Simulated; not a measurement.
Computed with an electronic-structure code on PBE0-D4/def2-TZVP structures; ΔE is electronic, products minus reactants. CCSD(T)/CBS is the MP2 limit (def2-TZVPP, def2-QZVPP) plus CCSD(T) − MP2 in def2-TZVPP, frozen cores. This one scheme is used for every species. Functionals use def2-TZVPP. B3LYP here is the variant with VWN-RPA as its local correlation; programs differ in this. Each species was taken in one conformer, which may not be the lowest. Close contacts that the SMILES don't draw, and that count in the energies: H···Si 1.61 Å in `ClC1[SiH2][SiH2]1`.

Reaction (substitution at a C–Cl bond): `ClC1[SiH2][SiH2]1` + NH₃ → `NC1[SiH2][SiH2]1` + HCl

(1) Is it downhill or uphill in electronic energy at CCSD(T)/CBS, and by how much? (Estimate.)

(2) What do these levels give: LDA (SPW92), revPBE-D4, ωB97M-V, B3LYP, r2SCAN0, CCSD/CBS(def2)? (Estimate.)

Largest T1 diagnostic among the species: 0.015.

Results:

(1) The calculation gave: Downhill: ΔE = -14.7 kJ/mol.

(2) The calculation gave: LDA (SPW92) -15.0, revPBE-D4 -9.3, ωB97M-V -6.7, B3LYP -17.3, r2SCAN0 -23.0, CCSD/CBS(def2) -17.8 kJ/mol.

Leaving LDA and LC-ωPBE aside and taking each functional with its dispersion term where it has one, the values, not all of them listed here, spread over 20.0 kJ/mol, from ωB97X-V to BLYP-D4. In def2-TZVPP, CCSD(T) changes the Hartree–Fock value by +15.9 kJ/mol (the triples alone add +3.1 kJ/mol) and MP2 changes it by +15.8 kJ/mol.

Wall times of runs on species here (2 to 11 atoms): BLYP-D4/def2-TZVPP single point (4 runs), 0.2 to 3.5 s each; LC-wPBE/def2-TZVPP single point (3 runs), 0.75 to 4.7 s each; wB97M-V/def2-TZVPP single point (4 runs), 0.8 to 20 s each; PBE0-D4/def2-TZVP vibrational analysis (4 runs), 1.5 s to 4.7 min each. They ran on 2 threads of AMD EPYC 7R13 or Arm Neoverse V1 (where recorded). Some hosts were shared, so the times are rough. The program was a development build.
